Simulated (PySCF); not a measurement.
Isomers of C6H12O.

All values: wB97X-D/def2-SVPD (PySCF) at PBE0-D3(BJ)/def2-SVP geometries, gas phase, one conformer each. Core orbitals are frozen in the response; Δα² is half the sum of the squared differences of the principal polarisabilities.

Task: Rank by HOMO energy, lowest first.
A. `[CH3:1][O:2]/[CH:3]=[CH:4]\[CH:5]([CH3:6])[CH3:7]` with C1–O2–C3–C4 -171°, C3–C4–C5–C6 119°
B. `[CH3:1]/[CH:2]=[C:3](/[CH3:4])[CH2:5][O:6][CH3:7]` with C2–C3–C5–O6 -125°, C3–C5–O6–C7 69°
C. `[CH3:1][CH2:2][CH2:3][CH2:4][C:5]([CH3:6])=[O:7]` with C1–C2–C3–C4 180°, C2–C3–C4–C5 180°, C3–C4–C5–C6 180°
D. `[CH3:1][CH2:2][CH2:3][CH2:4][CH2:5][CH:6]=[O:7]` with C1–C2–C3–C4 179°, C2–C3–C4–C5 180°, C3–C4–C5–C6 179°, C4–C5–C6–O7 -1°
E. `[CH3:1][O:2]/[CH:3]=[CH:4]/[CH:5]([CH3:6])[CH3:7]` with C1–O2–C3–C4 0°, C3–C4–C5–C6 -118° ((E)1-methoxy-3-methyl-1-butene)
F. `[CH2:1]=[CH:2][O:3][CH2:4][CH2:5][CH2:6][CH3:7]` with C1–C2–O3–C4 0°, C2–O3–C4–C5 -179°, O3–C4–C5–C6 180°, C4–C5–C6–C7 180° (butyl vinyl ether)

Result: D (-9.39 eV), C (-9.16 eV), B (-8.76 eV), F (-8.55 eV), E (-8.23 eV), A (-8.09 eV).

Task: Rank by HOMO–LUMO gap, lowest first.
A. `[CH3:1][CH2:2][C@@H:3]([CH3:4])[C:5]([CH3:6])=[O:7]` with C1–C2–C3–C4 174°, C2–C3–C5–C6 144°
B. `[CH3:1][CH2:2][CH2:3][CH2:4][C:5]([CH3:6])=[O:7]` with C1–C2–C3–C4 180°, C2–C3–C4–C5 180°, C3–C4–C5–C6 180°
C. `[CH2:1]=[CH:2][O:3][CH2:4][CH2:5][CH2:6][CH3:7]` with C1–C2–O3–C4 0°, C2–O3–C4–C5 -179°, O3–C4–C5–C6 180°, C4–C5–C6–C7 180° (butyl vinyl ether)
D. `[OH:1][CH:2]1[CH2:3][CH2:4][CH2:5][CH2:6][CH2:7]1` with H–O1–C2–C3 -63°, O1–C2–C3–C4 180°, C2–C3–C4–C5 -55°, C3–C4–C5–C6 55°, C4–C5–C6–C7 -55°
E. `[CH2:1]1[CH2:2][CH2:3][CH2:4][O:5][CH2:6][CH2:7]1` with C7–C1–C2–C3 -68°, C1–C2–C3–C4 50°, C2–C3–C4–O5 -70°, C3–C4–O5–C6 96°
F. `[CH2:1]=[CH:2][O:3][C@H:4]([CH3:5])[CH2:6][CH3:7]` with C1–C2–O3–C4 0°, C2–O3–C4–C5 -156°, O3–C4–C6–C7 -173°

Result: A (10.48 eV), B (10.62 eV), F (10.76 eV), C (10.95 eV), E (11.46 eV), D (11.90 eV).

Task: Rank by mean static polarisability, highest first.
A. `[CH3:1][CH2:2][C@@H:3]([CH3:4])[C:5]([CH3:6])=[O:7]` with C1–C2–C3–C4 174°, C2–C3–C5–C6 144°
B. `[CH3:1][CH2:2][CH2:3][CH2:4][CH2:5][CH:6]=[O:7]` with C1–C2–C3–C4 179°, C2–C3–C4–C5 180°, C3–C4–C5–C6 179°, C4–C5–C6–O7 -1°
C. `[CH3:1][O:2]/[CH:3]=[CH:4]\[CH:5]([CH3:6])[CH3:7]` with C1–O2–C3–C4 -171°, C3–C4–C5–C6 119°
D. `[OH:1][CH:2]1[CH2:3][CH2:4][CH2:5][CH2:6][CH2:7]1` with H–O1–C2–C3 -63°, O1–C2–C3–C4 180°, C2–C3–C4–C5 -55°, C3–C4–C5–C6 55°, C4–C5–C6–C7 -55°
E. `[CH2:1]=[CH:2][O:3][CH2:4][CH2:5][CH2:6][CH3:7]` with C1–C2–O3–C4 0°, C2–O3–C4–C5 -179°, O3–C4–C5–C6 180°, C4–C5–C6–C7 180° (butyl vinyl ether)

Result: C (12.29 Å³), E (11.93 Å³), B (11.50 Å³), A (11.27 Å³), D (10.99 Å³).

All values together:

```csv
SMILES,μ (D),HOMO (eV),LUMO (eV),α (Å³),Δα (Å³),ΔSCF removal energy (eV)
CO/C=C/C(C)C,0.91,-8.23,2.34,12.00,4.11,8.41
C1CCCOCC1,1.37,-9.08,2.38,10.99,1.85,9.34
C=COCCCC,1.11,-8.55,2.39,11.93,4.68,8.88
C/C=C(\C)COC,1.39,-8.77,2.14,11.92,3.62,8.93
CCCCCC=O,2.77,-9.39,1.23,11.50,3.73,9.88
CCCCC(C)=O,2.96,-9.16,1.46,11.44,3.64,9.48
OC1CCCCC1,1.88,-9.53,2.37,10.99,1.62,9.81
C/C=C(/C)COC,1.38,-8.76,2.12,11.87,3.49,8.93
CC[C@@H](C)C(C)=O,2.85,-9.08,1.40,11.27,1.23,9.33
C=CO[C@H](C)CC,1.12,-8.44,2.32,11.70,2.87,–
CO/C=C\C(C)C,1.47,-8.09,2.34,12.29,5.19,8.26
CC(=O)CC(C)C,2.77,-9.16,1.42,11.34,2.46,9.44
```

Conformers: `[CH3:1][O:2]/[CH:3]=[CH:4]/[CH:5]([CH3:6])[CH3:7]` with C1–O2–C3–C4 0°, C3–C4–C5–C6 -118°; `[CH2:1]1[CH2:2][CH2:3][CH2:4][O:5][CH2:6][CH2:7]1` with C7–C1–C2–C3 -68°, C1–C2–C3–C4 50°, C2–C3–C4–O5 -70°, C3–C4–O5–C6 96°; `[CH2:1]=[CH:2][O:3][CH2:4][CH2:5][CH2:6][CH3:7]` with C1–C2–O3–C4 0°, C2–O3–C4–C5 -179°, O3–C4–C5–C6 180°, C4–C5–C6–C7 180°; `[CH3:1]/[CH:2]=[C:3](\[CH3:4])[CH2:5][O:6][CH3:7]` with C2–C3–C5–O6 -127°, C3–C5–O6–C7 69°; `[CH3:1][CH2:2][CH2:3][CH2:4][CH2:5][CH:6]=[O:7]` with C1–C2–C3–C4 179°, C2–C3–C4–C5 180°, C3–C4–C5–C6 179°, C4–C5–C6–O7 -1°; `[CH3:1][CH2:2][CH2:3][CH2:4][C:5]([CH3:6])=[O:7]` with C1–C2–C3–C4 180°, C2–C3–C4–C5 180°, C3–C4–C5–C6 180°; `[OH:1][CH:2]1[CH2:3][CH2:4][CH2:5][CH2:6][CH2:7]1` with H–O1–C2–C3 -63°, O1–C2–C3–C4 180°, C2–C3–C4–C5 -55°, C3–C4–C5–C6 55°, C4–C5–C6–C7 -55°; `[CH3:1]/[CH:2]=[C:3](/[CH3:4])[CH2:5][O:6][CH3:7]` with C2–C3–C5–O6 -125°, C3–C5–O6–C7 69°; `[CH3:1][CH2:2][C@@H:3]([CH3:4])[C:5]([CH3:6])=[O:7]` with C1–C2–C3–C4 174°, C2–C3–C5–C6 144°; `[CH2:1]=[CH:2][O:3][C@H:4]([CH3:5])[CH2:6][CH3:7]` with C1–C2–O3–C4 0°, C2–O3–C4–C5 -156°, O3–C4–C6–C7 -173°; `[CH3:1][O:2]/[CH:3]=[CH:4]\[CH:5]([CH3:6])[CH3:7]` with C1–O2–C3–C4 -171°, C3–C4–C5–C6 119°; `[CH3:1][C:2](=[O:3])[CH2:4][CH:5]([CH3:6])[CH3:7]` with C1–C2–C4–C5 -165°, C2–C4–C5–C6 69°.

A dash marks a removal energy that wasn't run or isn't settled.

Task: By how much does the ΔSCF value exceed −ε(HOMO) over the species that have both?

Result: By 0.16 to 0.49 eV, 0.26 eV on average, over 11 species.

Run times: 12 timed runs behind this (TDDFT wB97X-D/def2-SVPD; inputs of 19 atoms) took 62 s to 2.8 min of wall time each (median 97 s), on one thread (processor not recorded).
